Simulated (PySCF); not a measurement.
Isomers C$_{9}$H$_{13}$P:

A. SMILES Cc1cp(C2CC2)cc1C
B. `C=C[C@H]1C=C[P@](=C)(C)C=C1`
C. `CCc1ccc(C)pc1C`
D. `C#CCP(CC#C)C(C)C`

Spectrum 1. 1H NMR (300 MHz, computed): δ 2.71 (m, 4H), 1.93 (m, 1H), 1.52 (t, 2H), 1.06 (m, 6H). 13C{1H} NMR (computed): δ 84.2 (C), 77.0 (CH), 32.1 (CH), 20.5 (CH3), 15.8 (CH2).

Spectrum 2. 1H NMR (300 MHz, computed): δ 6.70 (m, 2H), 2.23 (s, 6H), 0.69 (m, 2H), 0.49 (m, 2H), 0.16 (m, 1H). 13C{1H} NMR (computed): δ 155.2 (C), 142.0 (CH), 20.4 (CH3), 12.2 (CH), 5.4 (CH2).

Spectrum 3. 1H NMR (300 MHz, computed): δ 7.93 (m, 1H), 7.55 (m, 1H), 2.81 (m, 3H), 2.79 (m, 3H), 2.79 (q, 2H), 1.22 (t, 3H). 13C{1H} NMR (computed): δ 178.8 (C), 175.0 (C), 150.8 (C), 138.7 (CH), 137.4 (CH), 32.7 (CH2), 26.5 (CH3), 25.2 (CH3), 19.3 (CH3).

Spectrum 4. 1H NMR (300 MHz, computed): δ 6.88 (m, 2H), 6.18 (m, 2H), 5.56 (m, 1H), 5.31 (m, 1H), 5.25 (m, 1H), 3.37 (m, 1H), 1.50 (m, 3H), 0.01 (m, 2H). 13C{1H} NMR (computed): δ 152.9 (CH), 147.6 (CH), 136.1 (CH), 121.5 (CH2), 51.5 (CH), 18.9 (CH3), 3.7 (CH2).

[PySCF: GFN2-xTB structure; σ from GIAO-PBE0/pcSseg-1; no solvent model; a single conformation; averaged over atoms made equivalent by symmetry, fast rotation or ring inversion; no relativistic terms]

δ = σ(ref) − σ, references computed at the same level: 1H and 13C against TMS. Splittings of carbon signals by F and P are missing where no couplings were computed. Where no couplings were computed, multiplicities follow the n + 1 count of equivalent neighbours, and m marks all less simple cases (inequivalent or close neighbours, rings, F or P nearby). Shifts are as computed. Against solution values, carbons near 30 ppm lie about +3 ppm off and those near 130 ppm about +5 ppm. Of 1211 compounds with measured shifts, 218 miss one by over three times the rms of a fit or turn the order of signals round; such compounds aren't used in these exercises.

Which spectrum belongs to which compound?

## Answers

1–D, 2–A, 3–C, 4–B.

- Spectrum 1 (D): 5 13C signals; δC 84.2 is an alkyne carbon; δC 77.0 is a terminal alkyne carbon.
- Spectrum 2 (A): 5 13C signals; δC 20.4 is a methyl carbon on an unsaturated ring; δC 12.2 is a three-membered-ring carbon.
- Spectrum 3 (C): 9 13C signals; δC 138.7 is an aromatic CH; δC 137.4 is an aromatic CH.
- Spectrum 4 (B): 7 13C signals; δC 152.9 is an alkene CH; δC 147.6 is an alkene CH.

Run times: 4 timed runs behind this (PBE0/pcSseg-1 NMR shielding; inputs of 23 atoms) needed 62 s to 3.5 min of wall time each, on one thread of Arm Neoverse N1 or Arm Neoverse V1 (where recorded). Some hosts were shared with other jobs.
